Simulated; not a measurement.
Input:

Input:
```yaml
crystal:
  periodic: [false, false, false]
  atoms:
    - {symbol: Y, position_ang: [-0.00000000, -0.00000000, -0.30669767]}
    - {symbol: O, position_ang: [0.00000000, 0.00000000, 1.49515112]}
basis:
  gaussian:
    orbitals: def2-TZVP
hamiltonian:
  xc: {name: PBE}
magnetization: {spin_polarized: true, initial_magnetization: 1}
relax: {f_tol: 0.003, max_steps: 100}
```

**Question.** Which total energy does the run end on?

**Answer.** -113.51678 Eh (PBE/def2-TZVP). The basis has 71 functions.
